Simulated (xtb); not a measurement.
Someone meant to run GFN2-xTB (xtb 6.7.1) on Br2Ga, doublet, geometry from GFN2-xTB (such geometries of metal compounds can be far from the true shape) (the spin is typed, not shown lowest).

The xtb input:
```
$ xtb mol.xyz --gfn 2 --chrg 0 --uhf 1 --json

# file mol.xyz
3

Ga    1.40641302    0.70284992    0.50752938
Br   -1.21527189    2.65067505   -2.68490328
Br   -0.03040823   -3.27319929    2.23537725
```

It wrote (shortened):

```
   ID    Z sym.   atoms
    1   31 Ga     1
    2   35 Br     2, 3

           -------------------------------------------------
          |                Calculation Setup                |
           -------------------------------------------------

molecular fragmentation (1/2 indicates fragments):
122
# atoms in fragment 1/2:     1     2
 fragment masses (1/2) :       69.72      159.81
CMA distance (Bohr)    :   4.505
constraining FC (au)   :  0.0500

           -------------------------------------------------
          |                 G F N 2 - x T B                 |
           -------------------------------------------------

          ...................................................
          :                      SETUP                      :
          :.................................................:
          :  # basis functions                  30          :
          :  # atomic orbitals                  27          :
          :  # shells                            9          :
          :  # electrons                        17          :
          :  max. iterations                   250          :
          :  Hamiltonian                  GFN2-xTB          :
          :  restarted?                      false          :
          :  GBSA solvation                  false          :
          :  PC potential                    false          :
          :  electronic temp.          300.0000000     K    :
          :  accuracy                    1.0000000          :
          :  -> integral cutoff          0.2500000E+02      :
          :  -> integral neglect         0.1000000E-07      :
          :  -> SCF convergence          0.1000000E-05 Eh   :
          :  -> wf. convergence          0.1000000E-03 e    :
          :  Broyden damping             0.4000000          :
          :  net charge                          0          :
          :  unpaired electrons                  1          :
          ...................................................

 iter      E             dE          RMSdq      gap      omega  full diag
   1     -9.3433719 -0.934337E+01  0.766E+00    4.49       0.0  T
   2     -9.3449468 -0.157488E-02  0.483E+00    3.14       1.0  T
   3     -9.3464334 -0.148658E-02  0.371E+00    1.53       1.0  T
   4     -8.2885594  0.105787E+01  0.363E+01    0.01       1.0  T
   5     -9.3452495 -0.105669E+01  0.240E+00    2.66       1.0  T
   6     -9.3452005  0.490873E-04  0.153E+00    2.04       1.0  T
[...]
         :: total energy              -9.347785302433 Eh    ::
[...]
        15                         -0.1350013              -3.6736
        16                         -0.1175987              -3.2000
        17                         -0.1088634              -2.9623
        18                          0.1039726               2.8292
        19                          0.1039737               2.8293
        20                          0.1039801               2.8294
       ...                                ...                  ...
        27                          0.1071577               2.9159
      -------------------------------------------------------------
                  HL-Gap            0.0287873 Eh            0.7833 eV
             Fermi-level           -0.3583211 Eh           -9.7504 eV

     #   Z          covCN         q      C6AA      α(0)
     1  31 Ga       0.000     0.861   446.168    53.493
     2  35 Br       0.000    -0.430   179.054    21.503
     3  35 Br       0.000    -0.430   179.054    21.503

 Mol. C6AA /au·bohr⁶  :       2208.037749
 Mol. C8AA /au·bohr⁸  :     183601.562493
 Mol. α(0) /au        :         96.498756

Wiberg/Mayer (AO) data.
largest (>0.10) Wiberg bond orders for each atom

 ---------------------------------------------------------------------------
     #   Z sym  total        # sym  WBO       # sym  WBO       # sym  WBO
 ---------------------------------------------------------------------------
     1  31 Ga   0.259 --     2 Br   0.129     3 Br   0.129
     2  35 Br   0.129 --     1 Ga   0.129
     3  35 Br   0.129 --     1 Ga   0.129
 ---------------------------------------------------------------------------

molecular dipole:
                 x           y           z       tot (Debye)
 q only:        3.301       1.650       1.191
   full:        3.154       1.576       1.138       9.417
molecular quadrupole (traceless):
                xx          xy          yy          xz          yz          zz
 q only:       25.666      11.755     -18.667      -4.074      34.920      -6.999
  q+dip:       24.866      11.823     -17.772      -3.179      32.879      -7.094
   full:       25.271      11.754     -18.250      -3.693      33.987      -7.021

           -------------------------------------------------
          | TOTAL ENERGY               -9.347785302433 Eh   |
          | GRADIENT NORM               0.016889890267 Eh/α |
          | HOMO-LUMO GAP               0.783343089793 eV   |
           -------------------------------------------------

normal termination of xtb
```

### Question
Why isn't this the intended calculation, and what should change?

### Answer
Coordinates in bohr were typed where the program reads ångström. The run ends without an error, but with the wrong result: -9.34779 Eh against -9.46824 Eh for the correct input (75.6 kcal/mol). Signs: gap 0.78 eV in place of 5.12 eV; gradient norm 0.017 Eh/bohr in place of 0.000 Eh/bohr. Mend: convert the coordinates to ångström or declare the unit.
```diff
-Ga    1.40641302    0.70284992    0.50752938
-Br   -1.21527189    2.65067505   -2.68490328
-Br   -0.03040823   -3.27319929    2.23537725
+Ga     0.74424172     0.37193216     0.26857298
+Br    -0.64309419     1.40267683    -1.42078963
+Br    -0.01609134    -1.73210247     1.18291070
```
